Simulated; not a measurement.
The seaborgium ion Sg2+, 104 electrons, occupied as [Rn] 5f14 6d1 7s1 7p2 (not the ground configuration). Method: Dirac Kohn-Sham, PBE, spin-unpolarised, spherical densities, finite nucleus; open shells are shared between the two j in proportion to 2j + 1; Fermi nuclear charge, rms radius 5.97 fm (estimated from 0.836 A^(1/3) + 0.57 fm); computed with a radial shooting solver on a logarithmic mesh with Libxc functionals.

Radial electron density D(r) = 4 pi r^2 rho(r):

| r (bohr) | D(r) (e/bohr) |
|---|---|
| 0.0004742 | 21.69 |
| 0.0005565 | 26.41 |
| 0.0006531 | 32.01 |
| 0.0007664 | 38.58 |
| 0.0008994 | 46.25 |
| 0.001055 | 55.10 |
| 0.001239 | 65.21 |
| 0.001442 | 75.99 |
| 0.001692 | 88.52 |
| 0.001986 | 102.1 |
| 0.00233 | 116.5 |
| 0.002735 | 131.2 |
| 0.003209 | 145.6 |
| 0.003766 | 158.8 |
| 0.004419 | 169.9 |
| 0.005186 | 177.8 |
| 0.006086 | 181.8 |
| 0.007142 | 181.4 |
| 0.008381 | 176.8 |
| 0.009757 | 169.8 |
| 0.01145 | 161.7 |
| 0.01344 | 155.9 |
| 0.01577 | 155.7 |
| 0.0185 | 163.1 |
| 0.02171 | 177.5 |
| 0.02548 | 194.9 |
| 0.0299 | 208.6 |
| 0.03509 | 211.9 |
| 0.04118 | 202.7 |
| 0.04833 | 186.5 |
| 0.05671 | 175.1 |
| 0.06655 | 178.7 |
| 0.07748 | 195.2 |
| 0.09092 | 211.5 |
| 0.1067 | 208.3 |
| 0.1252 | 182.2 |
| 0.1469 | 152.7 |
| 0.1724 | 143.7 |
| 0.2023 | 155.9 |
| 0.2375 | 163.1 |
| 0.2787 | 142.9 |
| 0.327 | 103.9 |
| 0.3837 | 72.70 |
| 0.4503 | 62.51 |
| 0.5285 | 62.96 |
| 0.6152 | 59.74 |
| 0.722 | 49.57 |
| 0.8472 | 37.51 |
| 0.9942 | 27.29 |
| 1.167 | 19.09 |
| 1.369 | 12.34 |
| 1.607 | 7.233 |
| 1.886 | 4.071 |
| 2.213 | 2.521 |
| 2.597 | 1.841 |
| 3.047 | 1.400 |
| 3.576 | 0.9458 |
| 4.163 | 0.5392 |
| 4.885 | 0.2361 |
| 5.733 | 0.07884 |
| 6.728 | 0.01898 |
| 7.895 | 0.003091 |
| 9.265 | 0.0003210 |

D(r) has 5 maxima, at r = 0.00649, 0.0337, 0.0969, 0.232, 0.528 bohr, and minima at 0.0147, 0.0595, 0.168, 0.465 bohr, inside which lie 2.18, 10.68, 30.42, 63.69 electrons.

Time and hardware: the calculation behind this took 0.18 s of wall time on one thread (processor not recorded).
